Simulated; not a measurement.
Species: Db. Configuration: [Rn] 5f14 6d3 7s2.

Method: scalar-relativistic Kohn-Sham, MS2 meta-GGA, spin-polarised, spherical densities, finite nucleus; open shells are filled with parallel spins first (spin-orbit coupling, left out, can overturn this in heavy ions); meta-GGA in the generalised Kohn-Sham scheme; Fermi nuclear charge, rms radius 5.96 fm (estimated from 0.836 A^(1/3) + 0.57 fm); computed with a radial shooting solver on a logarithmic mesh with Libxc functionals.

Energy parts (eV):
| part | energy |
|---|---|
| total | -1073429.98 |
| kinetic | 1351208.90 |
| electron-nucleus | -2798798.08 |
| Hartree | 390506.82 |
| exchange-correlation | -16347.62 |

Orbitals (lengths in bohr, moments of r in powers of bohr; r(max) is where P^2 peaks):
| orbital | occ. | eigenvalue (eV) | r(max) | <r^2> | <r^4> | <r> |
|---|---|---|---|---|---|---|
| 1s down | 1 | -161714.1 | 0.006208 | 0.0001755 | 9.312e-08 | 0.01105 |
| 1s up | 1 | -161714.1 | 0.006208 | 0.0001755 | 9.312e-08 | 0.01105 |
| 2s up | 1 | -31931.49 | 0.03877 | 0.002573 | 0.00001183 | 0.04632 |
| 2s down | 1 | -31931.46 | 0.03877 | 0.002573 | 0.00001183 | 0.04632 |
| 2p up | 3 | -25016.34 | 0.03476 | 0.002515 | 0.00001275 | 0.04520 |
| 2p down | 3 | -25016.30 | 0.03476 | 0.002515 | 0.00001275 | 0.04520 |
| 3s down | 1 | -8398.005 | 0.1111 | 0.01658 | 0.0004170 | 0.1202 |
| 3s up | 1 | -8398.000 | 0.1111 | 0.01658 | 0.0004170 | 0.1202 |
| 3p up | 3 | -6530.834 | 0.1175 | 0.01900 | 0.0005654 | 0.1278 |
| 3p down | 3 | -6530.833 | 0.1175 | 0.01900 | 0.0005654 | 0.1278 |
| 3d up | 5 | -5236.286 | 0.09693 | 0.01607 | 0.0004483 | 0.1173 |
| 3d down | 5 | -5236.262 | 0.09693 | 0.01607 | 0.0004483 | 0.1173 |
| 4s up | 1 | -2306.720 | 0.2463 | 0.07459 | 0.007920 | 0.2571 |
| 4s down | 1 | -2306.676 | 0.2463 | 0.07459 | 0.007920 | 0.2571 |
| 4p up | 3 | -1700.184 | 0.2701 | 0.09108 | 0.01200 | 0.2833 |
| 4p down | 3 | -1700.150 | 0.2701 | 0.09108 | 0.01200 | 0.2833 |
| 4d up | 5 | -1205.493 | 0.2726 | 0.09834 | 0.01467 | 0.2926 |
| 4d down | 5 | -1205.453 | 0.2726 | 0.09834 | 0.01466 | 0.2926 |
| 4f up | 7 | -722.7288 | 0.2317 | 0.09107 | 0.01414 | 0.2806 |
| 4f down | 7 | -722.6928 | 0.2317 | 0.09107 | 0.01414 | 0.2806 |
| 5s up | 1 | -551.7138 | 0.4963 | 0.2976 | 0.1230 | 0.5160 |
| 5s down | 1 | -551.5943 | 0.4963 | 0.2976 | 0.1230 | 0.5161 |
| 5p up | 3 | -355.2382 | 0.5605 | 0.3896 | 0.2147 | 0.5894 |
| 5p down | 3 | -355.1388 | 0.5605 | 0.3897 | 0.2147 | 0.5894 |
| 5d up | 5 | -181.6418 | 0.6206 | 0.5158 | 0.3962 | 0.6744 |
| 5d down | 5 | -181.5581 | 0.6206 | 0.5155 | 0.3953 | 0.6742 |
| 6s up | 1 | -83.4848 | 1.024 | 1.388 | 2.761 | 1.115 |
| 6s down | 1 | -82.9655 | 1.022 | 1.377 | 2.710 | 1.110 |
| 6p up | 3 | -37.1816 | 1.253 | 2.276 | 7.833 | 1.421 |
| 6p down | 3 | -36.1113 | 1.247 | 2.239 | 7.581 | 1.410 |
| 5f up | 7 | -23.3570 | 0.7220 | 0.9759 | 1.865 | 0.9026 |
| 5f down | 7 | -23.0768 | 0.7215 | 0.9590 | 1.774 | 0.8963 |
| 7s up | 1 | -6.8928 | 2.623 | 10.73 | 180.5 | 3.079 |
| 7s down | 1 | -5.5116 | 2.681 | 11.82 | 225.9 | 3.219 |
| 6d up | 3 | -3.5057 | 1.838 | 7.573 | 117.4 | 2.505 |
| 6d down | 0 | -1.8817 | 1.814 | 8.733 | 182.0 | 2.642 |
| 7p up | 0 | -1.3470 | 3.949 | 29.07 | 1513 | 4.992 |

The highest occupied level is 6d up at -3.506 eV. The density falls to 0.001 e/bohr^3 at r = 4.88 bohr.

The run behind this took 0.41 s on one thread of Intel Xeon Platinum 8375C. The host was shared, so the time is rough.
